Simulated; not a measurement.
C2H2F (SMILES [CH]=CF), doublet (typed; the unrestricted solution is spin-contaminated), at a GFN2-xTB geometry; HF/aug-cc-pVDZ.

Starting point, a job that works:

Here is a job for the program.
Input:
```yaml
crystal:
  periodic: [false, false, false]
  atoms:
    - {symbol: C, position_ang: [0.03831317, 0.37748676, -0.00198934]}
    - {symbol: C, position_ang: [1.23935301, -0.08688495, -0.03729312]}
    - {symbol: F, position_ang: [-1.07331666, -0.38169762, 0.03330233]}
    - {symbol: H, position_ang: [-0.24782299, 1.43729641, 0.00433304]}
    - {symbol: H, position_ang: [2.24167587, 0.25437132, -0.06835927]}
basis:
  gaussian:
    orbitals: aug-cc-pVDZ
hamiltonian:
  xc: hf
magnetization: {spin_polarized: true, initial_magnetization: 1}
```

It converges to -176.25779 Eh.

Edit:
Input:
```diff
   gaussian:
-    orbitals: aug-cc-pVDZ
+  orbitals: aug-cc-pVDZ
 hamiltonian:
```

Q: What does the program do after this edit?

A: The block under gaussian lost its indent. The program stops before any SCF cycle: `Error: YAML parse error: error: line 10 column 11: 'gaussian:' is empty; name the basis at 'orbitals', or remove the key`.

Edit:
```diff
 magnetization: {spin_polarized: true, initial_magnetization: 1}
+total_charge: 0.5
```

Q: What happens when this is run?

A: The charge isn't a whole number. The program stops before any SCF cycle: `Error: invalid value for 'total_charge': a molecule in open space takes a whole number`.

Edit:
```diff
 crystal:
-  periodic: [false, false, false]
+  periodic: [true, true, true]
   atoms:
```

Q: What does the program do after this edit?

A: periodic was left true beside a Gaussian basis. The program stops before any SCF cycle: `Error: YAML parse error: error: line 2 column 3: crystal: missing field 'lattice' (a structure is typed as 'lattice' and 'atoms', a molecule's as 'atoms' in Å alone, or read from a run's directory, 'checkpoint')`.

Edit:
```diff
 magnetization: {spin_polarized: true, initial_magnetization: 1}
+kpoints:
+  mp_grid: {grid: [1, 1, 1]}
```

Q: What does the program do after this edit?

A: A plane-wave key was typed in a Gaussian-basis run. The program stops before any SCF cycle: `Error: invalid value for 'basis.gaussian': such a run doesn't read kpoints; remove what it names`.
